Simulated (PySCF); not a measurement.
Cartesian coordinates in Å; atom numbers follow the order of the lines, from 1:
```xyz
16

F     2.724   -1.104    0.429
C     2.141    0.118    0.202
C     0.759   -0.075   -0.384
C    -0.187   -0.875    0.516
C    -1.625   -0.589    0.057
Si   -1.474    1.225   -0.444
O     0.206    1.211   -0.600
H     2.770    0.699   -0.491
H     2.063    0.668    1.156
H     0.865   -0.600   -1.356
H    -0.053   -0.528    1.556
H     0.069   -1.945    0.498
H    -1.884   -1.193   -0.829
H    -2.371   -0.807    0.835
H    -1.886    2.213    0.597
H    -2.140    1.579   -1.732
```

Geometry: PBE0-D3(BJ)/def2-SVP; GIAO shifts from PySCF 2.14, gas phase, non-relativistic, averaged over equivalent atoms.

At mPW1PW91/pcSseg-1 (171 basis functions, 60 s wall time on 1 thread of an Intel Xeon, shared host):
```tsv
atoms	δ (ppm)
F1	-251.4
C2	88.5
C3	77.9
C4	33.5
C5	10.0
Si6	8.2
O7	44.7
H16	4.99
H15	4.88
H8	4.80
H9	3.97
H10	3.79
H12	2.31
H11	1.20
H13	1.08
H14	1.03
```

References, each an isolated molecule treated in the same way: CFCl3 for $^{19}$F (σref 177.88); $^{13}$C (σref 183.54), $^{29}$Si (σref 350.83), $^{1}$H (σref 31.32) vs TMS; $^{17}$O (σref 333.30) vs H2O.

Question: What do these become at PBE0/pcSseg-1?

Answer: 
```tsv
atoms	δ at PBE0/pcSseg-1	change
F1	-252.2	-0.8
C2	88.6	+0.1
C3	78.1	+0.2
C4	33.6	+0.1
C5	9.9	-0.1
Si6	8.3	+0.1
O7	45.7	+1.0
H16	5.04	+0.05
H15	4.93	+0.05
H8	4.82	+0.02
H9	3.97	+0.00
H10	3.80	+0.01
H12	2.33	+0.02
H11	1.20	+0.00
H13	1.09	+0.01
H14	1.05	+0.02
```

Scale: $^{19}$F (177.25 ppm) vs CFCl3; $^{13}$C (184.41 ppm) and $^{29}$Si (351.99 ppm) and $^{1}$H (31.27 ppm) vs TMS; H2O for $^{17}$O (334.56 ppm) (reference shieldings calculated alike).

The largest change is at O7 (oxygen bonded to C, Si, in a 5-membered ring). Cost: 171 basis functions, 71 s wall time (62 s CPU) on 1 thread of an Intel Xeon, shared host. The order of the carbon signals is the same at both levels.

Unscaled 19F shifts against computed CFCl3 carry errors that often reach 10 to 50 ppm. Experimental scales use liquid or dissolved standards, which lie at an offset from isolated H2O (liquid H2O: subtract about 36 ppm).
